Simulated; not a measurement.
Task: Species: No+. Configuration: [Rn] 5f14 7s1. Calculated with a radial shooting solver on a logarithmic mesh with Libxc functionals: non-relativistic Kohn-Sham, r2SCAN, spin-polarised, spherical densities, point nucleus; open shells are filled with parallel spins first (spin-orbit coupling, left out, can overturn this in heavy ions); meta-GGA in the generalised Kohn-Sham scheme; relativity is left out, which matters for an element this heavy. Some entries of the table are withheld. Estimate them.

orbital  occ.  eigenvalue (eV)  <1/r> (bohr^-1)  r(max) (bohr)
1s up       1        -124575.7            101.4       0.009841
1s down     1        -124575.7            101.4       0.009841
2s up       1        -22094.11            24.17        0.05307
2s down     1        -22094.11            24.17        0.05307
2p up       3        -21443.95            24.21        0.04104
2p down     3        -21443.95            24.21        0.04104
3s down     1        -5765.317            9.616         0.1425
3s up       1        -5765.316            9.616         0.1425
3p down     3        -5440.615            9.579         0.1332
3p up       3        -5440.615            9.579         0.1332
3d up       5        -4834.515            9.536         0.1035
3d down     5        -4834.514            9.536         0.1035
4s up       1        -1535.676            4.456         0.3063
4s down     1        -1535.671            4.456         0.3063
4p up       3        -1379.468            4.380         0.3022
4p down     3        -1379.463            4.380         0.3022
4d up       5        -1087.221            4.239         0.2887
4d down     5        -1087.216            4.239         0.2887
4f up       7        -679.2145            4.035         0.2405
4f down     7        -679.2106            4.035         0.2405
5s up       1        -339.3864            2.118         0.6144
5s down     1        -339.3768            2.118         0.6144
5p up       3        -274.6812            2.029         0.6282
5p down     3        -274.6713            2.029         0.6282
5d up       5        -159.3899            1.833         0.6604
5d down     5        -159.3760            1.834         0.6604
6s down     1         -47.7167           0.8620          1.334
6s up       1         -47.7146           0.8631          1.333
6p up       3         -30.3139           0.7571          1.462
6p down     3         -30.3025           0.7582          1.463
5f up       7              (1)              (2)         0.7548
5f down     7              (3)              (4)         0.7546
7s up       1              (5)           0.2940          3.681

Result: 
(1) 5f up eigenvalue (eV): -22.1439
(2) 5f up <1/r> (bohr^-1): 1.367
(3) 5f down eigenvalue (eV): -22.1009
(4) 5f down <1/r> (bohr^-1): 1.368
(5) 7s up eigenvalue (eV): -8.3554

The calculation behind this took 0.3 s of wall time on one thread (processor not recorded).
